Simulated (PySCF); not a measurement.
From one molecule to another.

First species: C6H7F3.
InChI=1S/C6H7F3/c7-6(8,9)5-3-1-2-4-5/h1,3,5H,2,4H2/t5-/m0/s1

Second species: C4H5N3.
SMILES: `c1[nH]nc(/C=N\[H])c1`

Levels: CAM-B3LYP/def2-SVPD for HOMO energy, LUMO energy, HOMO–LUMO gap and static isotropic polarisability; TDDFT CAM-B3LYP/def2-SVPD for lowest singlet excitation; TDA CAM-B3LYP/def2-SVPD for lowest triplet excitation (Tamm–Dancoff). Geometries: GFN2-xTB. Each species is one conformer at its optimised geometry, gas phase, non-relativistic unless stated; the electronic structure was computed with PySCF and density fitting.

Dipoles, sizes and rotational constants follow the conformer. The torsions of the flexible species, by atom-mapped SMILES:
- `[H]/[N:1]=[CH:2]\[c:3]1[cH:4][cH:5][nH:6][n:7]1`: N1–C2–C3–C4 180°

The conformers of `FC(F)(F)[C@H]1C=CCC1` aren't listed.

Q: Which has the higher static isotropic polarisability?

A: The first: 68.3 au against 66.5 au, a difference of 1.8 au.

Q: Which of the two has the higher HOMO–LUMO gap, and by how much?

A: The first: 10.04 eV against 8.80 eV, a difference of 1.24 eV.

Q: Which of the two has the higher HOMO energy, and by how much?

A: The second: -8.75 eV against -8.91 eV, a difference of 0.16 eV.

Q: Which of the two has the higher S1 energy, and by how much?

A: The first: 7.14 eV against 4.72 eV, a difference of 2.42 eV.

Q: Which of the two has the higher T1 energy, and by how much?

A: The first: 4.39 eV against 3.85 eV, a difference of 0.54 eV.

Q: Which of the two has the higher LUMO energy, and by how much?

A: The first: 1.13 eV against 0.05 eV, a difference of 1.08 eV.

On the first: No computed singlet falls in the visible range (750 to 380 nm, 1.65 to 3.26 eV); S1 lies 3.88 eV above its blue end. S1 lies 2.90 eV below the HOMO–LUMO gap; its leading configuration is HOMO→LUMO, weight 0.94.

On the second: In wavenumbers S1 is 38100 cm⁻¹ (1 eV = 8065.54 cm⁻¹). The principal polarisabilities are 40.6, 67.6 and 91.3 au; their mean is the isotropic value.

Run times: of two timed runs behind this (TDDFT CAM-B3LYP/def2-SVPD; inputs of 12 to 16 atoms), the shorter took 19 s of wall time and the longer 1.7 min, on one thread of AMD EPYC 9R45 or Arm Neoverse N1. The hosts were shared with other jobs, which can slow a run.
